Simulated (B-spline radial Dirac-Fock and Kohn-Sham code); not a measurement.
# Binding energies of No⁵⁺

System: No⁵⁺, [Rn] 5f11; nuclear rms radius 5.8989 fm (A = 259).

These are calculated numbers from a radial atomic solver; the model is ΔSCF Dirac-Fock with Breit, self-energy and vacuum polarisation, finite nucleus, configuration average. Correlation energy is missing from these numbers. Energies are counted from the vacuum level. Subshells whose hole state is unreliable or did not converge are left out.

All terms are in eV, carry their sign (relaxation lowers the binding energy) and add up to the binding energy; ⟨r⟩ is the mean radius of the orbital in the initial state.

```csv
subshell,−ε (Koopmans),relaxation,Gaunt,retardation,self-energy,vacuum polarisation,binding energy,⟨r⟩ (bohr)
1s,150459.6,-115.21,-768.39,74.94,-527.34,155.25,149278.8,0.012
2s,29536.9,-68.62,-99.32,8.09,-93.10,27.00,29311.0,0.048
2p1/2,28571.7,-75.38,-165.58,14.11,-13.66,4.68,28335.9,0.038
2p3/2,22080.0,-66.78,-98.19,24.89,-8.68,-0.74,21930.5,0.050
3s,7839.0,-39.41,-20.71,1.79,-21.87,6.44,7765.2,0.125
3p1/2,7395.3,-41.34,-33.94,2.27,-3.82,1.25,7319.7,0.117
3p3/2,5846.6,-36.59,-19.56,5.23,-2.43,-0.24,5793.0,0.138
3d3/2,5164.7,-40.76,-14.96,1.54,1.23,-0.27,5111.5,0.118
3d5/2,4873.9,-39.30,-10.60,1.67,0.53,-0.24,4825.9,0.124
4s,2212.0,-19.09,-5.09,0.45,-6.05,1.80,2184.0,0.270
4p1/2,2003.8,-19.41,-8.41,0.52,-0.95,0.34,1975.9,0.267
4p3/2,1574.9,-16.91,-4.34,1.32,-0.58,-0.08,1554.3,0.305
4d3/2,1249.0,-17.44,-2.69,0.23,0.38,-0.09,1229.4,0.298
4d5/2,1173.3,-16.74,-1.61,0.27,0.20,-0.08,1155.4,0.309
5s,583.8,-7.79,-1.23,0.10,-1.63,0.49,573.7,0.549
5p1/2,494.6,-7.49,-1.99,0.11,-0.22,0.08,485.1,0.565
5p3/2,382.3,-6.04,-0.91,0.31,-0.12,-0.03,375.6,0.643
5d3/2,249.6,-5.28,-0.39,0.02,0.11,-0.03,244.0,0.700
5d5/2,232.5,-4.88,-0.15,0.04,0.07,-0.02,227.5,0.726
5f,82.02,-3.01,0.17,-0.04,0.07,-0.01,79.20,0.951
6s,140.8,-1.33,-0.25,0.01,-0.36,0.11,139.0,1.179
6p1/2,109.6,-1.16,-0.36,0.01,-0.04,0.02,108.0,1.273
6p3/2,87.62,-0.70,-0.14,0.05,-0.01,-0.01,86.81,1.482
```

For the deepest level, K (1s), the Breit terms make up -0.465 % of the binding energy, QED -0.249 % and orbital relaxation -0.077 %.

Spin-orbit splittings: 2p 6405.4 eV, 3p 1526.7 eV, 3d 285.5 eV, 4p 421.6 eV, 4d 73.99 eV, 5p 109.5 eV, 5d 16.48 eV.

Going to the tabulated ground configuration of the next ion removes an electron from O6,7 (5f), computed at 79.20 eV. NIST lists 74 ± 2 eV as the ionisation energy of this species (theoretical), -5.20 eV from the computed value. Where a p, d or f shell is open in either ion the computed value averages over both j values and all terms, while the table refers to the lowest levels; that difference holds spin-orbit splitting (largest in heavy or highly charged ions), term energies where several electrons share open shells, and correlation, and it can reach 10 % or more.
